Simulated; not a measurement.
Ac, 89 electrons, occupied as [Rn] 6d1 7s2 (the NIST ground configuration). Method: scalar-relativistic Kohn-Sham, PBEsol, spin-polarised, spherical densities, finite nucleus; open shells are filled with parallel spins first (spin-orbit coupling, left out, can overturn this in heavy ions); Fermi nuclear charge, rms radius 5.6697 fm; hard spherical wall at 3 bohr; computed with a radial shooting solver on a logarithmic mesh with Libxc functionals.

Unscreened Slater integrals over Kohn-Sham orbitals (hartree). They are taken over the spin-up orbitals. Empty in this configuration: 7p.

F0(7s,7s): 0.47958
F0(7s,6d): 0.47588
G2(7s,6d): 0.11806
F0(7s,6p): 0.49162
G1(7s,6p): 0.075421
F0(7s,6s): 0.51375
G0(7s,6s): 0.050602
F0(7s,7p): 0.48423
G1(7s,7p): 0.28501
F0(6d,6d): 0.48048
F2(6d,6d): 0.27470
F4(6d,6d): 0.19922
F0(6d,6p): 0.49571
F2(6d,6p): 0.27816
G1(6d,6p): 0.31405
G3(6d,6p): 0.21293
F0(6d,6s): 0.51347
G2(6d,6s): 0.19568
F0(6d,7p): 0.47981
F2(6d,7p): 0.23698
G1(6d,7p): 0.073508
G3(6d,7p): 0.079574
F0(6p,6p): 0.51681
F2(6p,6p): 0.29988
F0(6p,6s): 0.54001
G1(6p,6s): 0.36123
F0(6p,7p): 0.49742
F2(6p,7p): 0.24697
G0(6p,7p): 0.047773
G2(6p,7p): 0.078887
F0(6s,6s): 0.57122
F0(6s,7p): 0.52172
G1(6s,7p): 0.098544
F0(7p,7p): 0.49030
F2(7p,7p): 0.23813

Derived for the open shells (J is the average intra-shell exchange parameter used in DFT+U). 6d: Racah B = F2/49 - 5 F4/441 = 0.003347 hartree, C = 35 F4/441 = 0.01581 hartree, C/B = 4.72, F4/F2 = 0.725, J = (F2 + F4)/14 = 0.03385 hartree.

Run time: the run behind this took 0.28 s of wall time on one thread (processor not recorded).
